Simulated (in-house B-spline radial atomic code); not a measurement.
A calculation on Ti IV (Ti3+): its settings, and results tabulated from the run. Level of theory: scalar-relativistic (X2C) HSE06, spin-polarised, spherical fractional occupations, Fermi nucleus of rms radius 3.5921 fm; calculated with an all-electron radial atomic-structure program (B-spline basis).

Command:
```bash
python run_scf.py task.json out
```
Settings (nuclear radius in fm, mass in u):
```
Z                22
configuration    [Ar] 3d1
hamiltonian      x2c
method           hse06
spin_polarised   True
nucleus          fermi
rms_radius       3.5921
atomic_mass      47.94794
speed_of_light   137.035999084
```

Output (hartree, bohr):
```
 radial grid: 68 intervals, B-splines of order 8, outer radius 18.6486 bohr

 iter        energy (Eh)    residual
    1        -845.040923    4.63e-01
    2        -850.190643    2.50e-01
    3        -851.578547    7.32e-02
    4        -851.712943    1.94e-02
    5        -851.720473    1.04e-02
    6        -851.723342    7.36e-04
    7        -851.723349    4.94e-05
    8        -851.723349    6.78e-06
    9        -851.723349    2.30e-07
   10        -851.723349    6.02e-09

 total energy                      -851.72335
 kinetic                             859.9550
 electron-nucleus                  -2002.8490
 Hartree                             332.3768
 exact exchange                       -9.7948
 exchange-correlation                -31.4113

 orbital      occ     eigenvalue          <r>       <r^2>       <1/r>       <r^4>       r_max
 1s up      1.000      -181.4432    0.0693066  0.00647353     22.0237 0.000108441     0.04526
 1s down    1.000      -181.4436    0.0693065  0.00647351     22.0237 0.000108439     0.04526
 2s up      1.000       -21.4703     0.324123    0.124284     4.58628   0.0272141      0.2685
 2s down    1.000       -21.4565     0.323974    0.124155     4.58837    0.027141      0.2685
 2p up      3.000       -17.9524      0.28961    0.103427     4.45282   0.0220148      0.2196
 2p down    3.000       -17.9406     0.289409     0.10326     4.45506   0.0219201      0.2196
 3s up      1.000        -3.6714     0.991726     1.12986     1.41745     2.02849      0.8646
 3s down    1.000        -3.6247     0.991843     1.13033     1.41719     2.03222      0.8643
 3p up      3.000        -2.7265       1.0561     1.30323     1.29124     2.86583       0.894
 3p down    3.000        -2.6765      1.05692     1.30576     1.29016     2.88186      0.8936
 3d up      1.000        -1.2534      1.28773     2.05254    0.994679     8.83297      0.9401
```


Caution: exact exchange at fractional occupations of open shells leaves self-interaction of up to several eV.
Radii and densities under X2C are those of the two-component orbitals, without the picture-change correction, which makes inner s shells of heavy atoms about 5 % too small.

Run time: the calculation behind this needed 0.4 s on one thread (processor not recorded).
